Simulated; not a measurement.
All-electron atom: the bohrium ion Bh2.75+ in [Rn] 5f14 7s(up 0.5, down 0.5) 6d(up 3.25, down 0) (fractional occupations, a model configuration). Calculated with a radial shooting solver on a logarithmic mesh with Libxc functionals: scalar-relativistic Kohn-Sham, r2SCAN, spin-polarised, spherical densities, finite nucleus; meta-GGA in the generalised Kohn-Sham scheme; Fermi nuclear charge, rms radius 5.97 fm (estimated from 0.836 A^(1/3) + 0.57 fm).

Normalised radial functions P(r) = r R(r), r in bohr:

r            6d up  7s down  6d down
0.0004679   0.0000   0.0310   0.0000
0.0006392   0.0000   0.0371   0.0000
0.0008663   0.0000   0.0435   0.0000
0.001184    0.0000   0.0506   0.0000
0.001617    0.0001   0.0575   0.0001
0.002191    0.0002   0.0634   0.0002
0.002994    0.0003   0.0672   0.0004
0.00409     0.0008   0.0665   0.0008
0.005543    0.0017   0.0589   0.0017
0.007573    0.0037   0.0410   0.0037
0.01035     0.0079   0.0108   0.0080
0.01402     0.0163  -0.0289   0.0164
0.01915     0.0326  -0.0714   0.0328
0.02617     0.0613  -0.0962   0.0618
0.03546     0.1041  -0.0779   0.1049
0.04845     0.1570  -0.0020   0.1582
0.06619     0.1922   0.0987   0.1936
0.0897      0.1601   0.1308   0.1613
0.1226      0.0180   0.0178   0.0181
0.1674     -0.1834  -0.1549  -0.1848
0.2269     -0.2581  -0.1410  -0.2598
0.31       -0.0505   0.1178  -0.0504
0.4235      0.2963   0.2489   0.2988
0.5739      0.3702  -0.0290   0.3716
0.7841     -0.0030  -0.3660  -0.0072
1.071      -0.5306  -0.2258  -0.5365
1.452      -0.8156   0.2892  -0.8098
1.983      -0.7489   0.6997  -0.7375
2.71       -0.4597   0.6917  -0.4651
3.672      -0.1855   0.3934  -0.2015
5.017      -0.0413   0.1182  -0.0511
6.854      -0.0043   0.0163  -0.0064

6d up: eigenvalue -30.817 eV, 3 radial nodes at r = 0.126, 0.324, 0.783 bohr, <r> = 1.88 bohr, 90 % of the charge inside 2.77 bohr. 7s down: eigenvalue -28.121 eV, 6 radial nodes at r = 0.0113, 0.0487, 0.126, 0.273, 0.562, 1.24 bohr, <r> = 2.54 bohr, 90 % of the charge inside 3.61 bohr. 6d down (empty): eigenvalue -27.676 eV, 3 radial nodes at r = 0.126, 0.324, 0.781 bohr, <r> = 1.89 bohr, 90 % of the charge inside 2.83 bohr.

The calculation behind this needed 0.44 s of wall time on one thread (processor not recorded).
